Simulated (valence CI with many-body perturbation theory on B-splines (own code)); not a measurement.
## Forbidden lines of Fr80+

Method: relativistic CI+MBPT: five valence electrons over a frozen Dirac-Fock core [He], radial functions for each j: 11 s, 11 p, 10 d, 8 f, 5 g, 2 h, with the one-electron correlation potential Σ1, the two-electron term Σ2, the three-electron term Σ3, Breit, model QED; selected CI, second order for the rest, scaled by the run's own slope (own B-spline code, finite nucleus).

No measured spectrum was set against this ion. As an estimate, large intervals hold to a few tenths of a per cent, small ones and those within an open d or f shell to about a per cent. Among the levels kept, up to 7900 cm⁻¹ of a level comes from second order outside the variational space, and about a tenth of that is noise between levels of different J, which matters for small intervals.

Lines 1 to 50 of 120 in falling wavelength, among levels below 163260 × 10³ cm⁻¹, chosen from the decays that carry over 1 % of a level's rate. Wavelengths and rates use the calculated energies. Electric multipoles are in the length gauge, E1 and E2 with the static RPA response of the core. Weak lines are less certain than strong ones. Lines between different terms over intervals too small for the method are left out, as are lines whose strength nearly cancels.

Levels are named by their leading jj configuration (3d3/2^4 stands for four electrons in 3d with j = 3/2), which in mixed levels can hold well under half, so a name can repeat and another be missing. Letters in brackets count levels of one name in rising energy.

| λ vac (nm) | Upper | Lower | Type | A (s⁻¹) | Branch % |
| --- | --- | --- | --- | --- | --- |
| 0.4137 | (2s^2 2p1/2 2p3/2^2) J=3/2 | (2s^2 2p1/2^2 2p3/2) J=3/2 | M1 | 2.39e+11 | 99.6 |
| 0.4124 | (2s^2 2p3/2^3) J=3/2 | (2s^2 2p1/2 2p3/2^2) J=1/2 | M1 | 5.96e+10 | 7.9 |
| 0.4120 | (2s^2 2p1/2 2p3/2 3p3/2) J=5/2 [a] | (2s^2 2p1/2^2 3p3/2) J=3/2 | M1 | 1.53e+11 | 1.2 |
| 0.4107 | (2s^2 2p1/2 2p3/2^2) J=5/2 | (2s^2 2p1/2^2 2p3/2) J=3/2 | M1 | 3.94e+10 | 92.9 |
| 0.4107 | (2s^2 2p1/2 2p3/2^2) J=5/2 | (2s^2 2p1/2^2 2p3/2) J=3/2 | E2 | 3.00e+09 | 7.1 |
| 0.4106 | (2s^2 2p1/2 2p3/2 3p1/2) J=1/2 | (2s^2 2p1/2^2 3p1/2) J=1/2 | M1 | 1.62e+11 | 3.3 |
| 0.4098 | (2s^2 2p1/2 2p3/2 3p1/2) J=3/2 [a] | (2s^2 2p1/2^2 3p1/2) J=1/2 | M1 | 1.18e+11 | 2.0 |
| 0.4090 | (2s^2 2p3/2^2 3d5/2) J=9/2 | (2s^2 2p1/2 2p3/2 3d5/2) J=7/2 [b] | M1 | 4.90e+10 | 1.0 |
| 0.4089 | (2s^2 2p3/2^2 3p1/2) J=3/2 | (2s^2 2p1/2 2p3/2 3p1/2) J=3/2 [b] | M1 | 1.30e+11 | 1.2 |
| 0.4052 | (2s^2 2p3/2^2 3d5/2) J=7/2 | (2s^2 2p1/2 2p3/2 3d5/2) J=5/2 [a] | M1 | 1.05e+11 | 1.1 |
| 0.4050 | (2s^2 2p3/2^2 3d5/2) J=9/2 | (2s^2 2p1/2 2p3/2 3d5/2) J=9/2 | M1 | 8.74e+10 | 1.9 |
| 0.4030 | (2s^2 2p3/2^3) J=3/2 | (2s^2 2p1/2 2p3/2^2) J=5/2 | M1 | 6.36e+10 | 8.4 |
| 0.4023 | (2s^2 2p3/2^2 3d5/2) J=9/2 | (2s^2 2p1/2 2p3/2 3d5/2) J=7/2 [a] | M1 | 7.74e+10 | 1.7 |
| 0.4013 | (2s^2 2p1/2 2p3/2^2) J=1/2 | (2s^2 2p1/2^2 2p3/2) J=3/2 | M1 | 1.26e+11 | 98.1 |
| 0.4013 | (2s^2 2p1/2 2p3/2^2) J=1/2 | (2s^2 2p1/2^2 2p3/2) J=3/2 | E2 | 2.41e+09 | 1.9 |
| 0.4009 | (2s^2 2p3/2^2 3p1/2) J=5/2 | (2s^2 2p1/2 2p3/2 3p1/2) J=5/2 | M1 | 1.18e+11 | 1.1 |
| 0.4001 | (2s^2 2p3/2^3) J=3/2 | (2s^2 2p1/2 2p3/2^2) J=3/2 | M1 | 2.52e+11 | 33.4 |
| 0.3994 | (2s^2 2p3/2^2 3p1/2) J=5/2 | (2s^2 2p1/2 2p3/2 3p1/2) J=3/2 [a] | M1 | 1.22e+11 | 1.1 |
| 0.3894 | (2s^2 2p3/2^2 3p1/2) J=1/2 | (2s^2 2p1/2 2p3/2 3p1/2) J=3/2 [a] | M1 | 1.30e+11 | 1.3 |
| 0.1016 | (2s^2 2p1/2 2p3/2 3p1/2) J=1/2 | (2s^2 2p1/2 2p3/2^2) J=1/2 | M1 | 1.03e+11 | 2.1 |
| 0.1016 | (2s^2 2p1/2 2p3/2 3p1/2) J=3/2 [a] | (2s^2 2p1/2 2p3/2^2) J=1/2 | E2 | 6.95e+11 | 11.9 |
| 0.1015 | (2s^2 2p1/2 2p3/2 3p1/2) J=5/2 | (2s^2 2p1/2 2p3/2^2) J=1/2 | E2 | 1.43e+12 | 19.6 |
| 0.1010 | (2s^2 2p1/2^2 3p1/2) J=1/2 | (2s^2 2p1/2^2 2p3/2) J=3/2 | E2 | 7.34e+12 | 94.5 |
| 0.1010 | (2s^2 2p1/2^2 3p1/2) J=1/2 | (2s^2 2p1/2^2 2p3/2) J=3/2 | M1 | 3.13e+11 | 4.0 |
| 0.1010 | (2s^2 2p1/2 2p3/2 3p1/2) J=1/2 | (2s^2 2p1/2 2p3/2^2) J=5/2 | E2 | 1.50e+12 | 30.7 |
| 0.1010 | (2s^2 2p1/2 2p3/2 3p1/2) J=3/2 [a] | (2s^2 2p1/2 2p3/2^2) J=5/2 | M1 | 1.92e+11 | 3.3 |
| 0.1010 | (2s^2 2p1/2 2p3/2 3p1/2) J=3/2 [a] | (2s^2 2p1/2 2p3/2^2) J=5/2 | E2 | 8.39e+10 | 1.4 |
| 0.1010 | (2s^2 2p1/2 2p3/2 3p1/2) J=3/2 [b] | (2s^2 2p1/2 2p3/2^2) J=1/2 | E2 | 7.25e+11 | 6.8 |
| 0.1009 | (2s^2 2p1/2 2p3/2 3p1/2) J=5/2 | (2s^2 2p1/2 2p3/2^2) J=5/2 | E2 | 4.15e+12 | 57.0 |
| 0.1009 | (2s^2 2p1/2 2p3/2 3p1/2) J=5/2 | (2s^2 2p1/2 2p3/2^2) J=5/2 | M1 | 1.49e+11 | 2.1 |
| 0.1009 | (2s^2 2p1/2 2p3/2 3p1/2) J=1/2 | (2s^2 2p1/2 2p3/2^2) J=3/2 | E2 | 2.25e+12 | 46.2 |
| 0.1009 | (2s^2 2p1/2 2p3/2 3p1/2) J=1/2 | (2s^2 2p1/2 2p3/2^2) J=3/2 | M1 | 2.67e+11 | 5.5 |
| 0.1008 | (2s^2 2p1/2 2p3/2 3p1/2) J=3/2 [a] | (2s^2 2p1/2 2p3/2^2) J=3/2 | E2 | 4.37e+12 | 75.1 |
| 0.1008 | (2s^2 2p3/2^2 3p1/2) J=3/2 | (2s^2 2p3/2^3) J=3/2 | E2 | 1.48e+12 | 13.3 |
| 0.1008 | (2s^2 2p3/2^2 3p1/2) J=3/2 | (2s^2 2p3/2^3) J=3/2 | M1 | 3.14e+11 | 2.8 |
| 0.1008 | (2s^2 2p3/2^2 3p1/2) J=5/2 | (2s^2 2p3/2^3) J=3/2 | E2 | 5.12e+12 | 48.0 |
| 0.1007 | (2s^2 2p1/2 2p3/2 3p1/2) J=5/2 | (2s^2 2p1/2 2p3/2^2) J=3/2 | E2 | 1.04e+12 | 14.3 |
| 0.1004 | (2s^2 2p1/2 2p3/2 3p1/2) J=3/2 [b] | (2s^2 2p1/2 2p3/2^2) J=5/2 | E2 | 4.07e+12 | 38.2 |
| 0.1002 | (2s^2 2p1/2 2p3/2 3p1/2) J=3/2 [b] | (2s^2 2p1/2 2p3/2^2) J=3/2 | E2 | 3.86e+11 | 3.6 |
| 0.1002 | (2s^2 2p1/2 2p3/2 3p1/2) J=3/2 [b] | (2s^2 2p1/2 2p3/2^2) J=3/2 | M1 | 1.44e+11 | 1.3 |
| 0.1001 | (2s^2 2p3/2^2 3p1/2) J=1/2 | (2s^2 2p3/2^3) J=3/2 | E2 | 3.83e+12 | 37.2 |
| 0.1001 | (2s^2 2p3/2^2 3p1/2) J=1/2 | (2s^2 2p3/2^3) J=3/2 | M1 | 1.63e+11 | 1.6 |
| 0.09489 | (2s^2 2p3/2^2 3d5/2) J=9/2 | (2s 2p1/2 2p3/2^3) J=5/2 | E2 | 2.20e+11 | 4.7 |
| 0.09470 | (2s 2p1/2 2p3/2^2 3p3/2) J=7/2 [a] | (2s 2p1/2 2p3/2^3) J=3/2 [a] | E2 | 1.05e+12 | 1.3 |
| 0.09464 | (2s 2p1/2 2p3/2^2 3p3/2) J=9/2 | (2s 2p1/2 2p3/2^3) J=5/2 | E2 | 1.20e+12 | 5.0 |
| 0.09455 | (2s^2 2p3/2^2 3d5/2) J=7/2 | (2s 2p1/2 2p3/2^3) J=3/2 [a] | E2 | 1.38e+11 | 1.5 |
| 0.09440 | (2s^2 2p1/2 2p3/2 3p3/2) J=3/2 [b] | (2s^2 2p1/2 2p3/2^2) J=1/2 | E2 | 1.42e+12 | 12.5 |
| 0.09437 | (2s 2p1/2^2 2p3/2 3p3/2) J=7/2 | (2s 2p1/2^2 2p3/2^2) J=5/2 | E2 | 2.44e+12 | 1.5 |
| 0.09434 | (2s^2 2p1/2 2p3/2 3p3/2) J=5/2 [b] | (2s^2 2p1/2 2p3/2^2) J=1/2 | E2 | 1.50e+12 | 10.6 |
| 0.09429 | (2s 2p1/2^2 2p3/2 3p3/2) J=1/2 [b] | (2s 2p1/2^2 2p3/2^2) J=3/2 | E2 | 4.58e+12 | 4.1 |

The run behind this took 2.3 min on one thread of Arm Neoverse V1. The host was shared with other jobs.
